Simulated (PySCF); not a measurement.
Calculation: B3LYP-D3(BJ)/def2-TZVP (PySCF). Isolated molecules, 0 K electronic values unless said otherwise. B3LYP has the VWN-RPA correlation part, as in Gaussian. 

Reference species (SMILES): `C[N+]C` (triplet; the order of the spin states depends on the level) (charge +1, multiplicity 3).

highest occupied spin orbital: -14.61 eV

Changed species: `N#C[N+]C` (lower triplet) (X = cyano, multiplicity 3; the reference has X = methyl, multiplicity 3).

What does the change do to the highest occupied spin orbital?

the highest occupied spin orbital falls by 1.18 eV, to -15.79 eV.
